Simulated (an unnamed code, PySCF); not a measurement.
This PySCF input computes a B3LYP/def2-TZVPD energy:

```python
from pyscf import gto, scf, dft

mol = gto.M(
    atom='''
    C    -1.86884430    0.03601562    0.33033125
    C    -0.69569874    0.36985567   -0.58504411
    C     0.70566719   -0.06624975   -0.03822187
    O     0.78982730   -0.22184777    1.20217390
    O     1.59819167   -0.18371631   -0.90784672
    H    -1.67177969    0.41628899    1.33309649
    H    -1.99435528   -1.04646443    0.42292076
    H    -2.81461701    0.45552195   -0.03589012
    H    -0.82552816   -0.07338051   -1.57635167
    H    -0.64461641    1.45481739   -0.74078449
    ''',
    basis='def2-tzvpd',
    charge=-1,
    spin=0,
    verbose=4,
)

mf = dft.RKS(mol, xc='b3lyp').density_fit(auxbasis='def2-universal-jkfit')
mf.grids.level = 3
mf.conv_tol = 1e-9
mf.max_cycle = 100
mf.max_memory = 1500
mf.kernel()
if not mf.converged:
    mf = mf.newton()
    mf.kernel(mf.make_rdm1())
mf.analyze()
```

Q: Write an input for the same energy in the unnamed code and say what it gives.

A: 
Unnamed-code input:
```yaml
crystal:
  periodic: [false, false, false]
  atoms:
    - {symbol: C, position_ang: [-1.86884430, 0.03601562, 0.33033125]}
    - {symbol: C, position_ang: [-0.69569874, 0.36985567, -0.58504411]}
    - {symbol: C, position_ang: [0.70566719, -0.06624975, -0.03822187]}
    - {symbol: O, position_ang: [0.78982730, -0.22184777, 1.20217390]}
    - {symbol: O, position_ang: [1.59819167, -0.18371631, -0.90784672]}
    - {symbol: H, position_ang: [-1.67177969, 0.41628899, 1.33309649]}
    - {symbol: H, position_ang: [-1.99435528, -1.04646443, 0.42292076]}
    - {symbol: H, position_ang: [-2.81461701, 0.45552195, -0.03589012]}
    - {symbol: H, position_ang: [-0.82552816, -0.07338051, -1.57635167]}
    - {symbol: H, position_ang: [-0.64461641, 1.45481739, -0.74078449]}
basis:
  gaussian:
    orbitals: def2-TZVPD
hamiltonian:
  xc: {name: B3LYP}
total_charge: -1
output: {forces: true}
```
It gives -267.95703 Eh, and PySCF -267.95710 Eh, a difference of 0.07 mEh, from the treatment of integrals and grids.

It need not be the lowest isomer of its formula. Whether it binds its extra electron was not tested at this geometry.
